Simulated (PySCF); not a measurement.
The aim was a calculation of C₂H₇Si₂ (SMILES [CH]1[SiH2]C[SiH2]1), doublet, geometry from GFN2-xTB with B3LYP/6-31G, IEF-PCM(water) (PySCF).

The PySCF input:
```python
from pyscf import gto, scf, dft, solvent

mol = gto.M(
    atom='''
C    -1.29066676   -0.00373915   -0.03221827
Si   -0.04239272    1.39171244   -0.16302128
C     1.27239885    0.00215022    0.01888873
Si   -0.04261904   -1.39099251    0.16899720
H    -2.36769625   -0.01216583   -0.10357785
H    -0.02263320    2.11390918   -1.44089075
H    -0.06904688    2.36995293    0.93095113
H     1.91722696    0.10581973    0.88820057
H     1.93433042   -0.10010847   -0.83770812
H    -0.06940915   -2.08437662    1.46241952
H    -0.02299979   -2.39357638   -0.90308005
''',
    basis='6-31g',
    spin=1,
    verbose=3,
)

mf = dft.UKS(mol)
mf.xc = 'b3lyp'
mf = mf.PCM()
mf.with_solvent.method = 'IEF-PCM'
mf.with_solvent.eps = 'water'
mf.kernel()
```

What the program printed (banner, timings and long lists left out):

```
WARN: PCM is an experimental feature. It is still in testing.
Features and APIs may be changed in the future.

Traceback (most recent call last):
  File "input.py", line 27, in <module>
  File "<string>", line 2, in kernel
  File "site-packages/pyscf/scf/hf.py", line 2099, in scf
  File "site-packages/pyscf/scf/hf.py", line 132, in kernel
  File "site-packages/pyscf/solvent/_attach_solvent.py", line 88, in get_veff
  File "site-packages/pyscf/solvent/ddcosmo.py", line 764, in kernel
  File "site-packages/pyscf/solvent/pcm.py", line 470, in _get_vind
  File "site-packages/pyscf/solvent/pcm.py", line 433, in build
TypeError: unsupported operand type(s) for -: 'str' and 'float'
```

Q: Diagnose this run.

A: Eps was given the solvent's name. The run stops with an error: `TypeError: unsupported operand type(s) for -: 'str' and 'float'`. Mend: 78.3553.
```diff
 mf.with_solvent.method = 'IEF-PCM'
-mf.with_solvent.eps = 'water'
+mf.with_solvent.eps = 78.3553
 mf.kernel()
```
The mended run converges to -659.25675 Eh.
